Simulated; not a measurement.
Valence configurations of Po I. Calculated with a radial shooting solver on a logarithmic mesh with Libxc functionals: scalar-relativistic Kohn-Sham, SCAN, spin-unpolarised, spherical densities, finite nucleus; meta-GGA in the generalised Kohn-Sham scheme; Fermi nuclear charge, rms radius 5.5628 fm. Energies are relative to [Hg] 6p4; eigenvalues in eV.

valence                    E (eV)    e(4f)    e(5d)   e(6p)    e(6s)
[Hg] 6p4                    0.000  -174.93  -33.944  -5.808  -17.332
[Xe] 4f14 5d9.5 6s2 6p4.5  14.482  -178.12  -36.167  -6.343  -18.379
[Xe] 4f14 5d9.5 6s1.5 6p5  20.560  -178.98  -36.978  -6.661  -18.922
[Xe] 4f14 5d10 6s1 6p5     11.775  -176.64  -35.557  -6.462  -18.439
[Xe] 4f14 5d8.5 6s2 6p5.5  45.985  -184.56  -40.585  -7.369  -20.406
[Xe] 4f14 5d9 6s2 6p5      29.810  -181.33  -38.381  -6.861  -19.404
[Xe] 4f14 5d10 6p6         23.878  -178.31  -37.090  -7.095        -
[Xe] 4f13 5d9.5 6s1.5 6p6  202.73  -199.86  -43.513  -7.735  -21.052
[Xe] 4f14 5d8 6s2 6p6      63.010  -187.80  -42.780  -7.867  -21.386
[Xe] 4f13 5d10 6s1 6p6     191.75  -197.41  -42.040  -7.536  -20.552

NIST lists [Hg] 6p4 as the ground configuration; this level of theory agrees among the configurations tried. The energies are those of spherical spin-averaged densities, not of single terms.

Timing: 10 timed runs behind this needed 0.16 to 0.18 s of wall time each (median 0.17 s), on one thread (processor not recorded).
